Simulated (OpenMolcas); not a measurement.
Ionisation energies of francium

| Property | Result |
| --- | --- |
| Program | OpenMolcas |
| Basis | ANO-RCC-VQZP [10s9p6d4f2g] |
| Scalar Hamiltonian | DKH2, point nucleus |
| Spin-orbit coupling | RASSI with atomic mean-field integrals over the reference wave functions, term energies averaged over their components |

Active shells in each charge state: the valence s, p shells, with orbitals averaged over the low states. Where CASPT2's correlated closed shells are named, they are those of the first ion.

A. CASSCF
B. SS-CASPT2, IPEA 0.25 Eh, imaginary shift 0.1 Eh (closed shells correlated: 6s 6p)
C. SS-CASPT2, IPEA 0.25 Eh, imaginary shift 0.1 Eh (closed shells correlated: 5d 6s 6p)
D. SS-CASPT2, IPEA 0 Eh, imaginary shift 0.1 Eh (closed shells correlated: 6s 6p)
E. SS-CASPT2, IPEA 0.25 Eh, imaginary shift 0.1 Eh (closed shells correlated: none)

Energies in eV between the lowest computed levels, named as in B; reference values from the NIST Atomic Spectra Database with their kind.

```json
{"From": "Fr 7s 2S 1/2", "To": "Fr+ 6p6 1S0", "A": "3.564", "B": "3.930", "C": "3.976", "D": "3.971", "E": "3.564", "Spin-orbit share in B": "+0.000", "Reference": "4.073 (measured)"}
```

Error against the reference values, in %:

| From | Reference | A | B | C | D | E |
| --- | --- | --- | --- | --- | --- | --- |
| Fr | measured | -12.5 | -3.5 | -2.4 | -2.5 | -12.5 |

Absolute error against the one measured value: A 0.51 eV, B 0.14 eV, C 0.10 eV, D 0.10 eV, E 0.51 eV.

The OpenMolcas run behind this took 39 s on one thread (processor not recorded). Command: `pymolcas a.inp > a.log`.
